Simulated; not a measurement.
Program: an electronic-structure code. Geometries: PBE0-D4/def2-TZVP. ΔE: electronic, gas phase. CCSD(T)/CBS is the MP2 limit (def2-TZVPP, def2-QZVPP) plus CCSD(T) − MP2 in def2-TZVPP, frozen cores. This one scheme is used for every species. Functionals use def2-TZVPP. Each species was taken in one conformer, which may not be the lowest.

Consider the ligand exchange at a B–N bond: `NB(F)S` + `CNC` → `CN(C)B(F)S` + NH₃.

**Question.** Is it downhill or uphill in electronic energy at CCSD(T)/CBS, and by how much? (An estimate is asked.)

**Answer.** Computed: Downhill: ΔE = -4.1 kcal/mol.

**Question.** What do these levels give: r2SCAN-D4, PBE0-D4, ωB97X-V, ωB97M-V, PBE, r2SCAN, PBE0, HF/def2-TZVPP, CCSD/def2-TZVPP, HF/def2-QZVPP, MP2/def2-QZVPP, CCSD/CBS(def2)? (Estimate.)

**Answer.** The calculation gave: r2SCAN-D4 -3.0, PBE0-D4 -3.0, ωB97X-V -2.8, ωB97M-V -3.0, PBE -1.9, r2SCAN -2.6, PBE0 -1.8, HF/def2-TZVPP 0.6, CCSD/def2-TZVPP -3.2, HF/def2-QZVPP 0.6, MP2/def2-QZVPP -4.6, CCSD/CBS(def2) -3.3 kcal/mol.

Largest T1 diagnostic among the species: 0.012.

In def2-TZVPP, CCSD(T) changes the Hartree–Fock value by −4.5 kcal/mol (the triples alone add −0.8 kcal/mol) and MP2 changes it by −5.1 kcal/mol. The D4 term adds −2.0 kcal/mol with B3LYP and −1.2 kcal/mol with PBE0; it sums over pairs of atoms, weighted by their polarisabilities, and B3LYP, whose exchange is more repulsive, gets the larger term.

B3LYP here is the variant with VWN-RPA as its local correlation; programs differ in this.

Wall times of runs on species here (4 to 13 atoms): PBE0-D4/def2-TZVPP single point (4 runs), 0.46 to 2.2 s each on 2 threads, plus one NVIDIA H100 GPU for one of the runs; PBE0-D4/def2-TZVP vibrational analysis (2 runs), 7.5 to 67 s each on 2 threads. The processor was AMD EPYC 7R13 (where recorded). Some hosts and some GPUs were shared with other jobs. The program was a development build.
